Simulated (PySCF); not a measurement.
Dipole moment and polarisability of Al(OEt2)F3

Species: Al(OEt2)F3, C₄H₁₀AlF₃O.
Geometry (PBE0-D3(BJ)/def2-SVP, Å), atoms numbered from 1 in this order:
```
atom  x, y, z in Å
Al1   -0.0876    0.3575   -2.0601
O2     0.6197   -0.1484   -0.3741
C3     0.2531   -1.3955    0.2541
C4    -1.2430   -1.5718    0.3389
C5     1.1692    0.9055    0.4427
C6     0.1187    1.5910    1.2803
H7     0.7317   -1.4033    1.2449
H8     0.7101   -2.1853   -0.3586
H9    -1.7234   -0.7522    0.8904
H10   -1.6757   -1.6258   -0.6699
H11   -1.4668   -2.5186    0.8529
H12    1.9780    0.4629    1.0452
H13    1.6244    1.5924   -0.2849
H14   -0.2959    0.9239    2.0507
H15    0.5656    2.4566    1.7910
H16   -0.7001    1.9446    0.6368
F17    1.1623    1.2948   -2.6472
F18   -1.4538    1.2190   -1.6283
F19   -0.3492   -1.1539   -2.7203
```

Level: B3LYP/def2-SVPD (PySCF), static field, nuclei fixed, core orbitals frozen in the response. The polarisability tensor in these axes (au):

```
x   70.48  4.01  0.29
y    4.01 76.90  1.05
z    0.29  1.05 74.44
```

Task: Give the principal values, the mean and the anisotropy Δα = √{½[(α1 − α2)² + (α2 − α3)² + (α1 − α3)²]}.

Result: Principal values 68.55, 74.20 and 79.08 au; mean 73.94 au = 10.96 Å³ = 12.19 × 10⁻⁴⁰ C²·m²/J; Δα = 9.13 au (12 % of the mean).

Task: What is the dipole moment, and where does it point?

Result: (1.42, -1.45, 6.00) D, 6.33 D in size, pointing from the negative to the positive side. Measured along this direction, the outermost atoms are F17 at the negative end and H14 and H7 at the positive end.

Task: Molar refractivity from α?

Result: Lorentz–Lorenz: R = (4π/3)N_A α = 2.5225 cm³/(mol·Å³) × 10.96 Å³ = 27.6 cm³/mol, in the limit of long wavelengths.

Task: What depolarisation ratio follows for Rayleigh scattering of linearly polarised light, taking the static tensor?

Result: ρ = 3Δα²/(45ᾱ² + 4Δα²) = 250.0/(246031 + 333.3) = 0.00101.

Task: Find the Langevin capture rate constant for O2+ (31.990 u) meeting this molecule (158.050 u), k = 2.342 × 10⁻⁹ cm³/s × √(α in Å³ / reduced mass in u).

Result: The reduced mass is 26.60 u, so k = 1.50 × 10⁻⁹ cm³/s. The formula leaves out the permanent dipole, which adds to the capture rate.

Task: Directions of the eigenvectors, and the extent of the frame along each?

Result: Largest value along (0.42, 0.88, 0.22), where the nuclei span 5.44 Å; middle along (-0.13, -0.19, 0.97), 4.83 Å; least along (0.90, -0.44, 0.03), 3.50 Å. The response follows the extents in order.

Isolated species at its PBE0-D3(BJ)/def2-SVP geometry (one conformer only).

These values come from a run that also computed excited states. The run took 63 s wall, 2.3 min CPU (with the writing of density and orbital grids) on Intel Xeon 6975P-C, 2 threads, no GPU, shared host with 192 logical CPUs at a one-minute load of 96, and the process peaked at 1.7 GiB of memory.
